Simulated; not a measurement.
Th, 90 electrons, occupied as [Rn] 6d2 7s2.

All-electron calculation, Dirac Kohn-Sham, PBE, spin-unpolarised, spherical densities, point nucleus; open shells are shared between the two j in proportion to 2j + 1. Program: a radial shooting solver on a logarithmic mesh with Libxc functionals.

Energy parts (hartree):
| part | energy |
|---|---|
| total | -26536.5225 |
| kinetic | 32189.4845 |
| electron-nucleus | -68195.8992 |
| Hartree | 9929.4310 |
| exchange-correlation | -459.5389 |

Orbitals (lengths in bohr, moments of r in powers of bohr):
orbital  occ.  eigenvalue (hartree)      <r>  small-component weight
1s1/2       2             -4035.696  0.01409                1.21e-01
2s1/2       2             -747.4946  0.05842                2.84e-02
2p1/2       2             -720.0873  0.04745                2.85e-02
2p3/2       4             -593.8574  0.05741                2.43e-02
3s1/2       2             -187.2936   0.1520                9.73e-03
3p1/2       2             -174.8866   0.1430                9.67e-03
3p3/2       4             -145.9735   0.1610                8.44e-03
3d3/2       4             -126.2441   0.1390                8.33e-03
3d5/2       6             -120.3151   0.1443                8.02e-03
4s1/2       2             -47.07861   0.3314                3.49e-03
4p1/2       2             -41.53533   0.3303                3.39e-03
4p3/2       4             -34.08395   0.3663                2.92e-03
4d3/2       4             -25.23059   0.3643                2.71e-03
4d5/2       6             -23.85330   0.3753                2.59e-03
4f5/2       6             -12.24229   0.3676                2.25e-03
4f7/2       8             -11.89119   0.3732                2.20e-03
5s1/2       2             -10.36014   0.6980                1.09e-03
5p1/2       2              -8.25324   0.7288                9.98e-04
5p3/2       4              -6.54688   0.8078                8.41e-04
5d3/2       4              -3.47168   0.9136                6.56e-04
5d5/2       6              -3.22064   0.9420                6.22e-04
6s1/2       2              -1.67689    1.538                2.68e-04
6p1/2       2              -1.07076    1.720                2.13e-04
6p3/2       4              -0.78310    1.946                1.68e-04
7s1/2       2              -0.16240    4.069                3.75e-05
6d3/2     0.8              -0.12485    3.057                6.85e-05
6d5/2     1.2              -0.10576    3.233                6.12e-05

The highest occupied level is 6d5/2 at -2.878 eV. For comparison, the ionisation energy in NIST's Atomic Spectra Database is 6.307 eV (measured). In exact Kohn-Sham theory the highest level is minus the ionisation energy, but local and semilocal functionals leave it too shallow, through self-interaction and a potential that decays too fast; potentials with the right tail come closer.

Beside tabulated values, note that spin-unpolarised runs miss the spin-polarisation part of the exchange energy of open shells.

Timing: the calculation behind this took 0.2 s of wall time on one thread (processor not recorded).
